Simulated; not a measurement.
No V, configuration [Rn] 5f12 (the NIST ground configuration). All-electron calculation, Dirac Kohn-Sham, exchange-only PBE, spin-unpolarised, spherical densities, finite nucleus; open shells fill j = l - 1/2 first; Fermi nuclear charge, rms radius 5.9 fm (estimated from 0.836 A^(1/3) + 0.57 fm). Program: a radial shooting solver on a logarithmic mesh with Libxc functionals.

Spin-orbit splittings of the eigenvalues, e(l+1/2) - e(l-1/2), with zeta = 2 splitting/(2l+1) and mean radii in bohr:

shell,occ.,splitting (eV),zeta (eV),<r> j=l-1/2,<r> j=l+1/2
2p,6,6486,4324,0.03804,0.04974
3p,6,1534,1023,0.1169,0.1377
3d,10,290.0,116.0,0.1180,0.1240
4p,6,420.2,280.1,0.2666,0.3060
4d,10,73.70,29.48,0.2991,0.3103
4f,14,20.72,5.920,0.2921,0.2974
5p,6,110.9,73.96,0.5607,0.6428
5d,10,16.37,6.547,0.6981,0.7256
5f,12,2.582,0.7377,0.9658,0.9928
6p,6,18.75,12.50,1.297,1.536

Cost: the run behind this needed 0.22 s of wall time on one thread (processor not recorded).
